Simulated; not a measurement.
A set of 12 reactions (ligand exchange), with CCSD(T)/CBS values in kJ/mol:

```tsv
reaction	ΔE
`OCS[SiH3]` + `[OH][AlH][CH2]F` → `F[CH2][AlH][O][SiH3]` + `OCS`	-45.3
`B[SiH2][GeH3]` + `Cl[SiH]1N[SiH2]1` → `BN1[SiH2][SiH]1Cl` + `[SiH3][GeH3]`	-129.5
`C[B]([GeH3])[AlH][F]` + `C=CN[SiH2]Cl` → `C=C[N]([GeH3])[SiH2]Cl` + `C[BH][AlH][F]`	-9.7
`CBCCF` + `C[SiH2]N` → `CBN[SiH2]C` + `CCF`	-135.7
`[CH3][GeH2][Cl]` + HCl → `[Cl][GeH2][Cl]` + CH₄	-78.4
`[SiH3][CH2][SnH2][Cl]` + `[AlH2][SH]` → `[AlH2][S][SiH3]` + `[CH3][SnH2][Cl]`	-57.0
`[SiH3]CC(Cl)Cl` + `CC(=N)O` → `C/C(O)=N\[SiH3]` + `CC(Cl)Cl`	-54.0
`O[Si](O)(O)[O][GaH2]` + `C[O][Ti]([OH])([O]C)[O]C` → `C[O][Ti]([O]C)([O]C)[O][Si](O)(O)O` + `[OH][GaH2]`	-6.7
`C#C[O][SbH2]` + `C=C=N` → `C=C=[N][SbH2]` + `C#CO`	11.8
`BB[SiH2]F` + `O[SiH](O)F` → `O[SiH](F)O[SiH2]F` + `BB`	-133.6
`C[B]([GeH3])[AlH][F]` + `OBF` → `FB[O][GeH3]` + `C[BH][AlH][F]`	-20.4
`BC(=C)NCF` + `OC[SiH2]Br` → `BOC[SiH2]Br` + `C=CNCF`	-119.4
```

Gas-phase electronic energies from the program, PBE0-D4/def2-TZVP geometries. CBS: MP2 limit from def2 TZ/QZ plus the TZ coupled-cluster correction, frozen cores. This one scheme is used for every species. Functionals use def2-TZVPP. B3LYP here is the variant with VWN-RPA as its local correlation; programs differ in this. Elements past krypton have def2 core potentials. For Br, Ga, Ge, Sb, Sn, Ti outer-core shells are correlated without core-valence functions, which leaves a few kJ/mol of doubt a bond. Scalar relativity is left out up to krypton. One conformer a species, not always the lowest. Close contacts that the SMILES don't draw, and that count in the energies: Ga···O 2.20 Å in `O[Si](O)(O)[O][GaH2]`.

Question: Give the mean, mean absolute and largest difference (level minus CCSD(T)/CBS, kJ/mol) for: PBE-D4, r2SCAN-D4, PBE0-D4, B3LYP-D4, ωB97X-V, ωB97M-V, PBE0, B3LYP, HF/def2-TZVPP, SCS-MP2/def2-TZVPP, MP2/def2-QZVPP, SCS-MP2/def2-QZVPP, HF/CBS(def2), CCSD/CBS(def2). (An estimate is asked.)

Answer: Computed: 
```
             level   mean  mean absolute  largest
            PBE-D4    7.4            8.7     29.5
         r2SCAN-D4    2.2            4.9     10.6
           PBE0-D4    4.3            6.0     18.0
          B3LYP-D4   -2.5            4.0     -8.6
           ωB97X-V   -0.4            2.8     -8.6
           ωB97M-V   -0.6            2.4     -5.7
              PBE0    4.9            6.9     19.4
             B3LYP   -1.7            5.4     12.5
     HF/def2-TZVPP  -12.5           12.9    -32.7
SCS-MP2/def2-TZVPP   -5.7            6.0    -15.2
    MP2/def2-QZVPP   -3.5            3.7     -8.2
SCS-MP2/def2-QZVPP   -5.4            5.4    -13.9
      HF/CBS(def2)  -13.6           14.3    -35.5
    CCSD/CBS(def2)   -1.0            1.6     -5.2
```

The largest T1 diagnostic in the set is 0.022, for `C[O][Ti]([OH])([O]C)[O]C` (customary mark 0.02).

CCSD(T)/CBS is a level of theory with its own doubt, and the functionals carry their triple-zeta basis error, so these figures describe this set and don't rank the functionals.

Wall-clock times of runs on species here (2 to 24 atoms): PBE-D4/def2-TZVPP single point (46 runs), 0.25 to 13 s each on 2 to 11 threads, plus one NVIDIA H100 GPU for 4 of the runs; B3LYP-D4/def2-TZVPP single point (46 runs), 0.25 to 23 s each on 2 to 11 threads, plus one NVIDIA H100 GPU for 4 of the runs; B97M-V/def2-TZVPP single point (37 runs), 0.7 to 18 s each on 2 to 5 threads, plus one NVIDIA H100 GPU for 2 of the runs; MP2/def2-QZVPP single point (38 runs), 3.2 to 63 s each on 2 to 11 threads, plus one NVIDIA H100 GPU for 4 of the runs; PBE0-D4/def2-TZVP relaxation (46 runs), 0.65 s to 2.1 min each on 2 to 11 threads, plus one NVIDIA H100 GPU for 4 of the runs; PBE0-D4/def2-TZVP vibrational analysis (36 runs), 1.5 s to 4.2 min each on 2 to 4 threads, plus one NVIDIA H100 GPU for one of the runs. They ran on various AMD EPYC, Arm Neoverse and Intel Xeon processors (where recorded). Some hosts and some GPUs were shared, and the program was a development build.
